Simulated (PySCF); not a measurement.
## Spectroscopy problems

PySCF calculation with PBE0/pcSseg-1 with gauge-including orbitals and coordinates at the GFN2-xTB level; single conformer, non-relativistic, no solvent model, rapidly exchanging positions averaged.

Referencing at the same level of theory: ¹H and ¹³C vs TMS. Splittings of carbon signals by F and P are missing where no couplings were computed. Where no couplings were computed, multiplicities follow the n + 1 count of equivalent neighbours, and m marks all less simple cases (inequivalent or close neighbours, rings, F or P nearby). Shifts are as computed. Against solution values, carbons near 30 ppm lie about +3 ppm off and those near 130 ppm about +5 ppm. Of 1211 compounds with measured shifts, 218 miss one by over three times the rms of a fit or turn the order of signals round; such compounds aren't used in these exercises. OH and NH positions are gas-phase values without hydrogen bonding to other molecules.

Q: C$_{5}$H$_{11}$FO$_{2}$Si. ¹H NMR (400 MHz, computed): δ 5.29 (t, 1H), 5.09 (m, 2H), 5.00 (m, 2H), 4.48 (d, 2H), 1.98 (s, 3H), 0.60 (br s, 1H). ¹³C{¹H} NMR (computed): δ 156.9, 118.8, 83.4, 61.5, 23.5. Identify the compound.

A: `C/C(=C/CO)O[SiH2]CF`. Rings plus π bonds: 1 (no ring in the answer). 5 carbon signals for 5 carbons: no two carbons are equivalent. Carbon types of the structure: 1 × C, 1 × CH, 2 × CH2, 1 × CH3, leaving 3 H on heteroatoms. δC 156.9: alkene carbon bearing oxygen; an sp2 carbon further deshielded by the attached heteroatom. δC 118.8: β carbon of an enol-ether or enamine type C=C. δC 83.4: sp3 CH2 bonded to F and Si; pulled downfield by the heteroatom. δC 61.5: allylic sp3 CH2 bonded to O; pulled downfield by the heteroatom.

The shifts were computed for this structure.

Q: C$_{5}$H$_{11}$FO$_{2}$Si. ¹H NMR (300 MHz, computed): δ 3.95 (s, 6H), 0.47 (m, 2H), 0.31 (m, 2H), -0.54 (m, 1H). ¹³C{¹H} NMR (computed): δ 53.2 (CH3), 1.2 (CH2), -6.3 (CH). Identify the compound.

A: SMILES C1([Si](OC)(F)OC)CC1. The formula gives 1 degree of unsaturation (1 ring in the answer). 3 carbon signals for 5 carbons: some carbons are equivalent by symmetry or fast rotation. Carbon types of the structure: 1 × CH, 2 × CH2, 2 × CH3, which accounts for all hydrogens. δC 53.2: methyl carbon bonded to O; the inductive effect lowers its shielding. δC 1.2, -6.3: three-membered-ring carbon; carbons of three-membered rings are unusually shielded. δH 3.95: hydrogen on a methyl carbon bonded to O; its carbon carries O, hence the downfield position. δH 0.47, 0.31, -0.54: hydrogen on a three-membered-ring carbon; cyclopropane-type protons are shielded by the ring.

The shifts were computed for this structure.

Q: C$_{9}$H$_{8}$. ¹H NMR (600 MHz, computed): δ 7.39 (s, 1H), 5.02 (br s, 1H), 4.99 (m, 1H), 4.95 (m, 1H), 4.85 (br s, 1H), 3.37 (d, 2H), 1.57 (t, 1H). ¹³C{¹H} NMR (computed): δ 163.8, 156.4, 153.2, 153.0, 98.3, 97.3, 83.3, 77.9, 20.3. Give a structure.

A: SMILES C#CCC1=CC(=C)C1=C. Rings plus π bonds: 6 (1 ring in the answer). 9 carbon signals for 9 carbons: no two carbons are equivalent. Carbon types of the structure: 4 × C, 2 × CH, 3 × CH2, which accounts for all hydrogens. δC 163.8, 156.4, 153.2: fully substituted alkene carbon; an sp2 carbon of a C=C bond. δC 153.0: alkene CH; as expected for a trigonal carbon in a double bond. δC 83.3: alkyne carbon; the triple bond shields along its axis, which puts it between sp3 and sp2 carbons. δC 77.9: terminal alkyne carbon; the triple bond shields along its axis, which puts it between sp3 and sp2 carbons.

The shifts were computed for this structure.

Timing: 3 timed runs behind this (PBE0/pcSseg-1 NMR shielding; inputs of 17 to 20 atoms) needed 27 to 59 s of wall time each, on one thread of Arm Neoverse V1 or Arm Neoverse V2. The hosts were shared, so the times are rough.
